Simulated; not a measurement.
Program: an electronic-structure code.

Input:

```yaml
crystal:
  periodic: [false, false, false]
  atoms:
    - { symbol: Al, position_ang: [-0.31198, -0.092549, 0.025014] }
    - { symbol: F, position_ang: [-0.413622, -0.274787, 1.69869] }
    - { symbol: O, position_ang: [1.068022, -0.718289, -0.731737] }
    - { symbol: Si, position_ang: [2.43446, -1.443209, -1.306294] }
    - { symbol: H, position_ang: [2.088506, -2.716009, -2.005606] }
    - { symbol: H, position_ang: [3.125612, -0.539874, -2.272971] }
    - { symbol: H, position_ang: [3.377758, -1.754595, -0.191476] }
    - { symbol: H, position_ang: [-1.610727, 0.283776, -0.759739] }
    - { symbol: Br, position_ang: [0.59294, 2.55882, 0.893807] }
    - { symbol: H, position_ang: [0.303132, 1.752016, 2.049109] }
basis:
  gaussian: { orbitals: def2-SVP }
hamiltonian:
  xc: b3lyp
neb:
  order_check: false
  images: 5
  f_tol: 0.03
  max_iterations: 8
  max_displacement: 0.02
  optimiser: lbfgs
  final_atoms:
    - { symbol: Al, position_ang: [-0.15175463, 0.36416452, -0.11760983] }
    - { symbol: F, position_ang: [-0.13948071, 0.09765218, 1.87225405] }
    - { symbol: O, position_ang: [1.13895807, -0.59743853, -0.65636969] }
    - { symbol: Si, position_ang: [2.42684605, -1.43000767, -1.27268263] }
    - { symbol: H, position_ang: [1.95010389, -2.58138299, -2.09694476] }
    - { symbol: H, position_ang: [3.26138177, -0.54068349, -2.13506476] }
    - { symbol: H, position_ang: [3.27834585, -1.95549854, -0.16419138] }
    - { symbol: H, position_ang: [-1.63313064, 0.10320108, -0.54700274] }
    - { symbol: Br, position_ang: [0.4161629, 2.57724869, 0.46823521] }
    - { symbol: H, position_ang: [0.10666843, 1.01804474, 2.04817354] }
  initial_path: idpp
  relax_end_points: true
```

Run as:

```bash
$ dft run input.yaml --threads 4 --pin off --max-ram 5120MiB --backend cpu --events-out ev --progress --plain --runs-dir out
```

Problem. What happens when this is run?

Solution. The input was rejected before any iteration.

```
Error: invalid value for `basis.gaussian`: such a run doesn't read neb.relax_end_points; remove what it names
```

Cost: the B3LYP/def2-SVP path search behind this (10 atoms in its input) lasted 0.03 s of wall time on 4 threads of Arm Neoverse N1. The host was shared, so the time is rough. The program was a development build.
